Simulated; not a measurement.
Reactions of C₇H₁₀ (`CC1(C)C=CC=C1`).

Computed with an electronic-structure code on PBE0-D4/def2-TZVP structures; ΔE is electronic, products minus reactants. CBS: MP2 limit from def2 TZ/QZ plus the TZ coupled-cluster correction, frozen cores. DFT in def2-TZVPP. Elements past krypton have def2 core potentials. For Hf, Sn, W outer-core shells are correlated without core-valence functions, which leaves a few kJ/mol of doubt a bond. Each species was taken in one conformer, which may not be the lowest. Close contacts that the SMILES don't draw, and that count in the energies: H···Hf 2.70 Å in `C[S][Hf]([F])([F])[F]`.

```
                                                                                          reaction  CCSD(T)/CBS(def2) (kJ/mol)
`CC1(C)C=CC=C1` + `[OH][W]([OH])([OH])([OH])=[S]` → `C[O][W]([OH])([OH])([OH])=[S]` + `CC1C=CC=C1`                           ?
                `CC1(C)C=CC=C1` + `[F][Hf]([F])([F])[SH]` → `C[S][Hf]([F])([F])[F]` + `CC1C=CC=C1`                          23
                             `CC1(C)C=CC=C1` + `C=[CH][SnH3]` → `C=[CH][SnH2][CH3]` + `CC1C=CC=C1`                         -26
                                                 `CC1(C)C=CC=C1` + `NBCN` → `CNBCN` + `CC1C=CC=C1`                          38
```

Problem. Fill in the missing values. (An estimate is asked.)

Solution. The calculation gave: `CC1(C)C=CC=C1` + `[OH][W]([OH])([OH])([OH])=[S]` → `C[O][W]([OH])([OH])([OH])=[S]` + `CC1C=CC=C1`: +41.0 kJ/mol.

Largest T1 diagnostic: 0.022, for `[OH][W]([OH])([OH])([OH])=[S]`.

Wall-clock times of runs on species here (6 to 17 atoms): PBE0-D4/def2-TZVPP single point (10 runs), 1.6 to 9.5 s each on 2 to 4 threads, plus one NVIDIA H100 GPU for 3 of the runs; PBE0-D4/def2-TZVP vibrational analysis (7 runs), 45 s to 8.7 min each on 2 to 4 threads, plus one NVIDIA H100 GPU for 2 of the runs. They ran on various AMD EPYC, Arm Neoverse and Intel Xeon processors (where recorded). Some hosts and some GPUs were shared with other jobs. The program was a development build.
